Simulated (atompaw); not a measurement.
**Plane-wave convergence, PAW (atompaw) potential for Hg (Z = 80)**

* Element: Hg (Z = 80)
* Generator: atompaw 4.2.0.5
* Type: PAW
* Functional: PBE
* Relativity: scalar-relativistic
* Frozen core: [Kr] 4d10 4f14
* Valence charge: 20
* Reference configuration: 5s2 5p6 5d10 6s0 6p0 (charge +2)
* Partial waves: 5s (bound): rc 1.65 bohr; 6s (bound, empty): rc 2.15 bohr; 5p (bound): rc 1.45 bohr; 6p (bound, empty): rc 2.15 bohr; 5d (bound): rc 2.15 bohr; 5d channel at 1.45 Ry: rc 1.75 bohr; 5f channel at 0.35 Ry: rc 2.15 bohr; 5f channel at 0.8 Ry: rc 2.15 bohr
* Local potential: bessel scheme, radius 1.60 bohr
* Core correction: smooth core density matched at 2.15 bohr
* Augmentation charge: sinc compensation charge, radius 1.04 bohr; PAW radius 2.15 bohr; waves and projectors: custom rrkj gramschmidtortho

The pseudo-atom Hamiltonian at the reference potential is diagonalised in spherical Bessel functions j_l(qr) that vanish at 20 bohr, with q² up to the cutoff. All-electron valence levels (Ry): 5s -10.0987, 6s -1.7168, 5p -6.3051, 6p -1.0919, 5d -2.1154.

Task: How do the lowest levels (Ry) of each channel move with the cutoff, and are there ghosts?

Result:

```csv
cutoff (Ry),s #1,s #2,s #3,p #1,p #2,p #3,d #1,d #2,f #1,Σ f·Δε (mRy)
8,-8.7321,-1.7155,-0.5924,-1.1018,-0.4294,-0.2324,-1.7008,-0.4576,-0.2904,38099.9
15,-10.0266,-1.7165,-0.5944,-5.0762,-1.0916,-0.4250,-2.0718,-0.4966,-0.2932,7954.4
30,-10.0975,-1.7168,-0.5945,-6.2844,-1.0918,-0.4250,-2.1151,-0.5089,-0.2940,130.7
45,-10.0986,-1.7168,-0.5945,-6.3041,-1.0919,-0.4251,-2.1154,-0.5132,-0.2940,7.2
70,-10.0987,-1.7169,-0.5945,-6.3050,-1.0919,-0.4251,-2.1154,-0.5137,-0.2940,1.0
100,-10.0987,-1.7169,-0.5945,-6.3051,-1.0919,-0.4251,-2.1154,-0.5137,-0.2940,0.3
400,-10.0987,-1.7169,-0.5945,-6.3052,-1.0919,-0.4251,-2.1154,-0.5137,-0.2940,0.0
```

Result: no extra level below or beside the all-electron valence levels (s, p, d, f tested); 10 mRy is reached at 40 Ry and 1 mRy at 80 Ry.

Run time: the atompaw run behind this took 28 s on one thread (processor not recorded).
